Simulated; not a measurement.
Computed with an electronic-structure code on PBE0-D4/def2-TZVP structures; ΔE is electronic, products minus reactants. CCSD(T)/CBS adds triple-zeta CCSD(T) − MP2 to the extrapolated MP2 energy (def2 sets, frozen cores). Functionals use def2-TZVPP. B3LYP here is the variant with VWN-RPA as its local correlation; programs differ in this. For Ge, Se outer-core shells are correlated without core-valence functions, which leaves a few kJ/mol of doubt a bond. Scalar relativity is left out up to krypton. One conformer a species, not always the lowest.

`Cl[CH2][GeH2][SeH]` + `C=C(F)Cl` → `C=C(Cl)[SeH]` + `[F][GeH2][CH2]Cl`  (formal exchange of groups at the Se–Ge bond)

`Cl[CH2][GeH2][SeH]`:

```xyz
9

Cl   -1.253    1.906    0.921
C     0.257    0.982    0.779
Ge   -0.100   -0.832    0.103
Se   -0.953   -0.747   -2.087
H     0.918    1.521    0.103
H     0.717    0.937    1.767
H     1.208   -1.644    0.117
H    -1.183   -1.487    0.969
H     0.389   -0.635   -2.672
```

`C=C(F)Cl`:

Z-matrix (Å, degrees):
```
C
C 1 1.318
H 1 1.081 2 119.5
H 1 1.079 2 120.5 3 -180.0
F 2 1.324 1 122.7 3 -0.0
Cl 2 1.709 1 125.5 3 -180.0
```

`C=C(Cl)[SeH]`:

Cartesian coordinates in Å:
```
C 1.023 -0.027 0.596
C -0.207 -0.117 0.112
Cl -1.250 -1.421 0.547
Se -0.953 1.238 -0.994
H 1.677 0.774 0.279
H 1.394 -0.746 1.316
H -1.684 0.300 -1.856
```

`[F][GeH2][CH2]Cl`:

Z-matrix (Å, degrees):
```
Ge
C 1 1.955
F 1 1.740 2 105.9
H 1 1.538 2 111.4 3 114.7
H 1 1.532 2 112.3 3 -116.2
Cl 2 1.777 1 111.3 3 73.1
H 2 1.090 1 110.8 3 -166.6
H 2 1.090 1 109.8 3 -46.5
```

| level | ΔE (kJ/mol) | difference from CCSD(T)/CBS |
| --- | --- | --- |
| PBE0-D4 | -14.3 | 16.4 |
| B3LYP-D4 | -23.2 | 7.5 |
| ωB97X-V | -22.7 | 8.0 |
| ωB97M-V | -21.0 | 9.7 |
| B2PLYP | -29.1 | 1.6 |
| r2SCAN | -18.6 | 12.1 |
| PBE0 | -14.3 | 16.4 |
| B3LYP | -22.6 | 8.1 |
| MP2/def2-TZVPP | -37.5 | -6.8 |
| SCS-MP2/def2-TZVPP | -38.8 | -8.1 |
| HF/def2-QZVPP | -27.4 | 3.3 |
| MP2/def2-QZVPP | -39.2 | -8.5 |
| SCS-MP2/def2-QZVPP | -41.2 | -10.5 |
| HF/CBS(def2) | -27.8 | 2.9 |
| MP2/CBS(def2) | -38.6 | -7.9 |
| CCSD/CBS(def2) | -29.8 | 0.9 |
| CCSD(T)/CBS | -30.7 | 0 |

Largest T1 diagnostic among the species: 0.011.

In def2-TZVPP, CCSD(T) changes the Hartree–Fock value by −5.3 kJ/mol (the triples alone add −0.9 kJ/mol) and MP2 changes it by −13.3 kJ/mol.

CCSD(T)/CBS has its own doubt, a few kJ/mol and more with outer-core shells, so smaller differences from it don't rank the levels.

Wall-clock times of runs on species here (6 to 9 atoms): PBE0-D4/def2-TZVPP single point (4 runs), 2.7 to 4.4 s each on 2 to 4 threads; wB97X-V/def2-TZVPP single point (4 runs), 6 to 11 s each on 2 to 4 threads; B97M-V/def2-TZVPP single point (2 runs), 7 to 13 s each on 2 threads; MP2/def2-QZVPP single point (4 runs), 15 to 31 s each on 2 to 4 threads; PBE0-D4/def2-TZVP relaxation (4 runs), 20 to 57 s each on 2 to 4 threads; PBE0-D4/def2-TZVP vibrational analysis (2 runs), 73 s to 2.5 min each on 2 threads. The processor was Arm Neoverse V1 (where recorded). Some hosts were shared with other jobs. The program was a development build.
